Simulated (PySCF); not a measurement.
Input for PySCF:
```python
from pyscf import gto, scf, dft

mol = gto.Mole()
mol.atom = '''
    C    -0.718749    0.136340   -0.025103
    C     0.718749   -0.136340    0.025103
    H    -1.256104   -0.586564   -0.677107
    H    -0.972354    1.161056   -0.292177
    H    -1.231874   -0.165888    0.913944
    H     0.972354   -1.161056    0.292177
    H     1.256104    0.586564    0.677107
    H     1.231874    0.165888   -0.913944
'''
mol.basis = '6-31g'
mol.charge = 1
mol.spin = 1
mol.verbose = 4
mol.build()

mf = dft.UKS(mol)
mf.xc = 'b3lyp'
mf = mf.density_fit(auxbasis='def2-universal-jkfit')
mf.kernel()
mf.analyze()
```

Question: Predict the nuclear repulsion energy from DF-B3LYP/6-31G (PySCF).

Answer: 42.7158 Eh

Question: Estimate the HOMO energy that DF-B3LYP/6-31G returns for this input.

Answer: -17.03 eV

Question: Give the total energy at the level DF-B3LYP/6-31G.

Answer: -158.770348 Ry

Question: Estimate the <S^2> that DF-B3LYP/6-31G returns for this input.

Answer: 0.753

These values belong to the state on which the SCF converged, which isn't shown to be the lowest.
